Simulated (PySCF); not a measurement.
**Atomic charges against the basis set**

Species: C2H10OSi2.
Geometry (PBE0-D3(BJ)/def2-SVP, Å), atoms numbered from 1 in this order:
```
atom  x, y, z in Å
C1    -2.4613    0.9852   -0.1099
C2    -1.6105   -0.2431    0.1063
O3    -0.2498    0.0994   -0.0295
Si4    0.9969   -0.9932    0.1673
Si5    2.9713    0.2164   -0.1607
H6    -3.5299    0.7418   -0.0101
H7    -2.2086    1.7615    0.6274
H8    -2.2890    1.3993   -1.1144
H9    -1.8002   -0.6659    1.1127
H10   -1.8822   -1.0294   -0.6252
H11    0.8760   -2.1198   -0.8170
H12    0.9545   -1.6021    1.5386
H13    3.0669    1.3278    0.8344
H14    4.1506   -0.6886    0.0133
H15    3.0060    0.7929   -1.5394
```

PBE0 throughout (PySCF), one geometry, spherical d and f functions. Isolated species at its PBE0-D3(BJ)/def2-SVP geometry (one conformer only). Atoms taken as equivalent share a column and are averaged. The first 7 of 9 kinds of atom are listed.

Mulliken charges (e):

| basis | functions | C1 | C2 | O3 | Si4 | Si5 | H6/H7/H8 | H9/H10 |
| --- | --- | --- | --- | --- | --- | --- | --- | --- |
| STO-3G | 43 | -0.236 | -0.043 | -0.371 | +0.535 | +0.345 | +0.083 | +0.062 |
| 6-31G | 73 | -0.485 | -0.041 | -0.739 | +0.709 | +0.225 | +0.173 | +0.157 |
| pcSseg-0 | 73 | -0.653 | -0.129 | -0.842 | +0.643 | +0.014 | +0.235 | +0.220 |
| 6-31G* | 98 | -0.538 | -0.056 | -0.585 | +0.535 | +0.094 | +0.183 | +0.159 |
| cc-pVDZ | 128 | -0.091 | +0.086 | -0.440 | +0.389 | +0.066 | +0.049 | +0.037 |
| def2-SVP | 128 | -0.097 | +0.143 | -0.514 | +0.455 | +0.127 | +0.049 | +0.033 |
| 6-311+G(2d,p) | 211 | -0.514 | -0.083 | -0.561 | +0.590 | +0.106 | +0.150 | +0.137 |
| aug-cc-pVDZ | 213 | +0.335 | +0.972 | -0.747 | +0.105 | -1.065 | -0.121 | -0.307 |
| def2-TZVP | 227 | -0.334 | -0.059 | -0.347 | +0.266 | +0.024 | +0.119 | +0.099 |
| IGLO-III | 293 | -0.342 | -0.128 | -0.436 | +0.616 | +0.522 | +0.120 | +0.109 |
| cc-pVTZ | 298 | -0.287 | +0.033 | -0.331 | +0.266 | +0.054 | +0.097 | +0.067 |

IAO charges (e):

```csv
basis,functions,C1,C2,O3,Si4,Si5,H6/H7/H8,H9/H10
STO-3G,43,-0.401,-0.128,-0.456,+0.606,+0.380,+0.137,+0.108
6-31G,73,-0.430,-0.065,-0.595,+0.585,+0.162,+0.151,+0.124
pcSseg-0,73,-0.427,-0.060,-0.589,+0.577,+0.106,+0.150,+0.122
6-31G*,98,-0.416,-0.034,-0.631,+0.696,+0.255,+0.144,+0.118
cc-pVDZ,128,-0.414,-0.031,-0.627,+0.686,+0.253,+0.143,+0.117
def2-SVP,128,-0.404,-0.028,-0.626,+0.697,+0.263,+0.140,+0.114
"6-311+G(2d,p)",211,-0.427,-0.039,-0.648,+0.715,+0.277,+0.148,+0.122
aug-cc-pVDZ,213,-0.425,-0.036,-0.638,+0.690,+0.256,+0.147,+0.121
def2-TZVP,227,-0.428,-0.036,-0.650,+0.726,+0.280,+0.148,+0.121
IGLO-III,293,-0.429,-0.038,-0.649,+0.722,+0.279,+0.148,+0.122
cc-pVTZ,298,-0.429,-0.037,-0.645,+0.714,+0.268,+0.148,+0.121
```

Hirshfeld charges (e):

```json
{"basis": "STO-3G", "functions": "43", "C1": "-0.042", "C2": "+0.061", "O3": "-0.248", "Si4": "+0.360", "Si5": "+0.253", "H6/H7/H8": "+0.017", "H9/H10": "0.000"}
{"basis": "6-31G", "functions": "73", "C1": "-0.100", "C2": "+0.028", "O3": "-0.265", "Si4": "+0.298", "Si5": "+0.193", "H6/H7/H8": "+0.040", "H9/H10": "+0.031"}
{"basis": "pcSseg-0", "functions": "73", "C1": "-0.104", "C2": "+0.023", "O3": "-0.250", "Si4": "+0.326", "Si5": "+0.205", "H6/H7/H8": "+0.039", "H9/H10": "+0.026"}
{"basis": "6-31G*", "functions": "98", "C1": "-0.102", "C2": "+0.026", "O3": "-0.235", "Si4": "+0.280", "Si5": "+0.197", "H6/H7/H8": "+0.040", "H9/H10": "+0.033"}
{"basis": "cc-pVDZ", "functions": "128", "C1": "-0.114", "C2": "+0.012", "O3": "-0.212", "Si4": "+0.294", "Si5": "+0.211", "H6/H7/H8": "+0.042", "H9/H10": "+0.032"}
{"basis": "def2-SVP", "functions": "128", "C1": "-0.117", "C2": "+0.013", "O3": "-0.218", "Si4": "+0.302", "Si5": "+0.217", "H6/H7/H8": "+0.042", "H9/H10": "+0.033"}
{"basis": "6-311+G(2d,p)", "functions": "211", "C1": "-0.119", "C2": "+0.003", "O3": "-0.238", "Si4": "+0.305", "Si5": "+0.213", "H6/H7/H8": "+0.045", "H9/H10": "+0.037"}
{"basis": "aug-cc-pVDZ", "functions": "213", "C1": "-0.128", "C2": "0.000", "O3": "-0.235", "Si4": "+0.306", "Si5": "+0.210", "H6/H7/H8": "+0.046", "H9/H10": "+0.038"}
{"basis": "def2-TZVP", "functions": "227", "C1": "-0.123", "C2": "+0.004", "O3": "-0.229", "Si4": "+0.301", "Si5": "+0.209", "H6/H7/H8": "+0.045", "H9/H10": "+0.037"}
{"basis": "IGLO-III", "functions": "293", "C1": "-0.128", "C2": "0.000", "O3": "-0.230", "Si4": "+0.304", "Si5": "+0.210", "H6/H7/H8": "+0.046", "H9/H10": "+0.037"}
{"basis": "cc-pVTZ", "functions": "298", "C1": "-0.124", "C2": "+0.005", "O3": "-0.224", "Si4": "+0.300", "Si5": "+0.208", "H6/H7/H8": "+0.045", "H9/H10": "+0.036"}
```

Which scheme is steadiest as the basis changes?

Largest range over the bases for any column: Hirshfeld 0.09 e, IAO 0.27 e, Mulliken 1.59 e. Hirshfeld charges move least and Mulliken charges most, counted in e. Without the minimal STO-3G basis the ranges are Hirshfeld 0.05, IAO 0.17, Mulliken 1.59 e.

How much do the charges still move between the two largest bases, IGLO-III and cc-pVTZ?

At most, over all atoms: Mulliken 0.468 e, IAO 0.011 e, Hirshfeld 0.006 e.

What do the same runs give for the total energy, the frontier levels and the dipole moment?

| basis | energy (Eh) | HOMO (eV) | LUMO (eV) | μ (D) |
| --- | --- | --- | --- | --- |
| STO-3G | -727.3506 | -3.78 | 6.12 | 0.68 |
| 6-31G | -735.8718 | -7.65 | 0.28 | 1.26 |
| pcSseg-0 | -734.9553 | -7.78 | 0.07 | 1.31 |
| 6-31G* | -735.9840 | -7.83 | 0.15 | 1.11 |
| cc-pVDZ | -736.0242 | -7.87 | 0.14 | 1.03 |
| def2-SVP | -735.7275 | -7.96 | 0.12 | 1.12 |
| 6-311+G(2d,p) | -736.0940 | -8.05 | -0.29 | 1.08 |
| aug-cc-pVDZ | -736.0393 | -8.00 | -0.26 | 1.01 |
| def2-TZVP | -736.1101 | -8.06 | -0.19 | 1.06 |
| IGLO-III | -736.1138 | -8.05 | -0.13 | 1.05 |
| cc-pVTZ | -736.1089 | -8.02 | -0.10 | 1.04 |

The dipole is fixed by the density alone, so its range of 0.63 D shows that the density itself changes with the basis, not only its division among atoms.

Cost: 11 timed runs behind this (inputs of 15 atoms) took 3.7 to 40 s of wall time each (median 11 s), on one thread of Arm Neoverse V1 or Arm Neoverse V2. Among them: PBE0/STO-3G NMR shielding, 3.7 s; PBE0/6-31G NMR shielding, 6.9 s; PBE0/def2-SVP NMR shielding, 10 s; PBE0/6-311+G(2d,p) NMR shielding, 22 s; PBE0/def2-TZVP NMR shielding, 25 s; PBE0/cc-pVTZ NMR shielding, 40 s. This isn't a like-for-like benchmark. The hosts were shared with other jobs, which can slow a run.
